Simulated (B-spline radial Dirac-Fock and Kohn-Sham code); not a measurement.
Two-hole binding energies of Hs⁹⁸⁺

System: hassium as Hs⁹⁸⁺, configuration [He] 2s2 2p6 (predicted ground configuration).

Input of the calculation (task.json; shells as n, l, electrons):

```json
{"items": [{
  "Z": 108,
  "q": 98,
  "cfg": [[1, 0, 2], [2, 0, 2], [2, 1, 6]],
  "A": 269,
  "rrms": 5.9666,
  "do": ["binding", "quiet", "double"]
}]}
```

Command: `python xray_run.py task.json out`

Level of theory: ΔSCF Dirac-Fock with Breit, self-energy and vacuum polarisation, finite nucleus, configuration average; a radial finite-basis atomic code. U is the two-hole binding energy less the two single-hole energies, the effective repulsion of the holes after relaxation. Each two-hole energy is an average over J within one jj subconfiguration.

| holes | E(a) (eV) | E(b) (eV) | E(ab) (eV) | U (eV) |
| --- | --- | --- | --- | --- |
| 1s⁻² | 184873.8 | 184873.8 | 372776.2 | 3028.5 |
| 1s⁻¹ 2p1/2⁻¹ | 184873.8 | 44924.0 | 230895.0 | 1097.2 |
| 1s⁻¹ 2p3/2⁻¹ | 184873.8 | 35933.7 | 221528.9 | 721.4 |
| 2s⁻² | 45793.2 | 45793.2 | 92179.1 | 592.7 |
| 2s⁻¹ 2p1/2⁻¹ | 45793.2 | 44924.0 | 91308.2 | 591.0 |
| 2p1/2⁻² | 44924.0 | 44924.0 | ? | ? |
| 2s⁻¹ 2p3/2⁻¹ | 45793.2 | 35933.7 | 82229.1 | 502.3 |
| 2p1/2⁻¹ 2p3/2⁻¹ | 44924.0 | 35933.7 | 81446.9 | 589.2 |
| 2p3/2⁻² | 35933.7 | 35933.7 | 72400.1 | 532.7 |

Question: Give the missing two-hole energy and U.

Answer: E(ab) = 90626.0 eV and U = 778.1 eV.
